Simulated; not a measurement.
A set of 12 reactions (ligand exchange), with CCSD(T)/CBS values in kJ/mol:

```
                                                                               reaction      ΔE
                           `BO[SiH3]` + `[NH2][AlH][Cl]` → `[SiH3][NH][AlH][Cl]` + `BO`    29.6
                                                            `PBSP` + H₂S → `PBS` + `PS`    -0.5
                                      `C[C](=O)[SnH3]` + `OCS` → `SC[O][SnH3]` + `CC=O`   -64.4
`[CH3][In]([F])[O][SiH3]` + `N[SiH2][SeH]` → `N[SiH2][Se][SiH3]` + `[CH3][In]([OH])[F]`    39.2
                                    `O[SiH2][AlH][F]` + H–F → `[F][AlH][F]` + `O[SiH3]`  -197.6
                        `BC(=C)O[SiH2]F` + `CN[SiH3]` → `CN([SiH3])[SiH2]F` + `BC(=C)O`    17.0
                                            `BB1C=NC1` + `N=C=O` → `BN=C=O` + `B1C=NC1`  -117.3
                                                `NC[SiH2]N` + H₂S → `N[SiH2]S` + CH₃NH₂   -72.0
                                                        `BB(C)O` + H–F → `CB(O)F` + BH₃  -175.5
                          `[SiH3][CH2][SnH2][SH]` + HCl → `[SiH3][CH2][SnH2][Cl]` + H₂S   -32.6
                             `[OH][Ga]([F])[Br]` + `CNC` → `C[N](C)[Ga]([F])[Br]` + H₂O    -0.8
               `[NH2][GaH][SiH2]O` + `CN[SiH2]O` → `CN([SiH2]O)[SiH2]O` + `[NH2][GaH2]`   -63.3
```

Isolated molecules relaxed with PBE0-D4/def2-TZVP; ΔE leaves out vibrations. CCSD(T)/CBS is the MP2 limit (def2-TZVPP, def2-QZVPP) plus CCSD(T) − MP2 in def2-TZVPP, frozen cores. This one scheme is used for every species. DFT in def2-TZVPP. B3LYP here is the variant with VWN-RPA as its local correlation; programs differ in this. Elements past krypton have def2 core potentials. For Br, Ga, In, Se, Sn outer-core shells are correlated without core-valence functions, which leaves a few kJ/mol of doubt a bond. Scalar relativity is left out up to krypton. Each species was taken in one conformer, which may not be the lowest. Close contacts that the SMILES don't draw, and that count in the energies: N···B 1.93 Å in `BB1C=NC1`; N···B 1.89 Å in `B1C=NC1`.

Task: Give the mean, mean absolute and largest difference (level minus CCSD(T)/CBS, kJ/mol) for: r2SCAN-D4, PBE0-D4, B3LYP-D4, ωB97X-V, ωB97M-V, B2PLYP, PBE, r2SCAN, PBE0, B3LYP, CCSD(T)/def2-TZVPP, HF/def2-QZVPP, MP2/CBS(def2), CCSD/CBS(def2). (Best estimate.)

Result: The calculation gave: 
| level | mean | mean absolute | largest |
| --- | --- | --- | --- |
| r2SCAN-D4 | 0.0 | 2.6 | 11.7 |
| PBE0-D4 | 2.3 | 6.1 | 18.8 |
| B3LYP-D4 | 0.3 | 2.6 | 7.5 |
| ωB97X-V | 0.4 | 2.7 | 11.5 |
| ωB97M-V | -1.0 | 3.7 | 10.1 |
| B2PLYP | -0.2 | 5.7 | 13.8 |
| PBE | 4.7 | 9.4 | 22.8 |
| r2SCAN | 0.1 | 3.3 | 13.8 |
| PBE0 | 3.1 | 6.4 | 15.7 |
| B3LYP | 1.8 | 7.9 | 19.1 |
| CCSD(T)/def2-TZVPP | 0.5 | 2.5 | 5.4 |
| HF/def2-QZVPP | -2.4 | 17.1 | -33.9 |
| MP2/CBS(def2) | -3.1 | 3.6 | -9.6 |
| CCSD/CBS(def2) | 0.1 | 2.0 | 4.2 |

The largest T1 diagnostic in the set is 0.018, for `N=C=O` (customary mark 0.02).

CCSD(T)/CBS is a level of theory with its own doubt, and the functionals carry their triple-zeta basis error, so these figures describe this set and don't rank the functionals.

Wall-clock times of runs on species here (2 to 15 atoms): PBE0-D4/def2-TZVPP single point (45 runs), 0.15 to 15 s each on 2 to 4 threads, plus one NVIDIA H100 GPU for 2 of the runs; r2SCAN-D4/def2-TZVPP single point (45 runs), 0.45 to 18 s each on 2 to 4 threads, plus one NVIDIA H100 GPU for 2 of the runs; wB97X-V/def2-TZVPP single point (45 runs), 0.4 to 32 s each on 2 to 4 threads, plus one NVIDIA H100 GPU for 2 of the runs; CCSD(T)/def2-QZVPP single point (10 runs), 0.75 to 47 s each on 2 to 4 threads, plus one NVIDIA H100 GPU for one of the runs; PBE0-D4/def2-TZVP relaxation (45 runs), 0.6 s to 2.7 min each on 2 to 4 threads, plus one NVIDIA H100 GPU for 3 of the runs; PBE0-D4/def2-TZVP vibrational analysis (35 runs), 0.8 s to 6.5 min each on 2 to 4 threads, plus one NVIDIA H100 GPU for 2 of the runs. They ran on various AMD EPYC, Arm Neoverse and Intel Xeon processors (where recorded). Some hosts and some GPUs were shared, and the program was a development build.
